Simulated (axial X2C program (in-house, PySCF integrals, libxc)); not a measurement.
**CnF with a deliberately poor setting**

Computed with an in-house all-electron X2C program for linear molecules (integrals from PySCF).

The run was started with this input:
```json
{"zs": [112, 9], "q": 0, "bas": ["dyall-v2z", "dyall-v2z"], "levels": ["PBE0", "HF", "PBE50", "B3LYP"], "cc": false, "r0": 1.86, "npts": 10, "nst": 2, "ntry": 6, "opt": {"ecut": 0.5}}
```
```bash
python so2c.py task.json out
```

Keys: zs atomic numbers; q charge; bas basis sets; levels methods; cc coupled cluster on or off; r0 starting distance in Å; npts points on the curve; nst determinants followed; ntry starts of the search; ecut virtual cutoff in hartree. HF also brings MP2.

Question: One numerical setting was spoiled on purpose. Which, and what came out?

Answer: Virtual space cut too low. States: spin-free M_S = 1/2, Λ = 0; 2c Ω = 1/2. The apparent results, which are not to be taken for properties of CnF:

```tsv
Hamiltonian	level	points converged	Re (Å)	ωe (cm⁻¹)	De (eV)	curve-fit residual (μEh)
spin-free	PBE0	10 of 10	2.166	337	0.58	0.23
spin-free	HF	10 of 10	n/a	n/a	n/a	n/a
spin-free	MP2	10 of 10	n/a	n/a	n/a	n/a
spin-free	PBE50	10 of 10	2.158	293	0.23	0.5
spin-free	B3LYP	10 of 10	2.201	319	0.63	0.26
2c	PBE0	10 of 10	2.096	406	0.87	0.26
2c	HF	10 of 10	n/a	n/a	n/a	n/a
2c	MP2	10 of 10	n/a	n/a	n/a	n/a
2c	PBE50	10 of 10	2.063	418	0.50	0.69
2c	B3LYP	10 of 10	2.133	379	0.91	0.27
```

Cost: 11 timed runs behind this (inputs of 2 atoms) needed 4.2 to 36 s of wall time each (median 9.7 s), on one thread of Intel Xeon at 2.3 GHz. The hosts were shared with other jobs, which can slow a run.
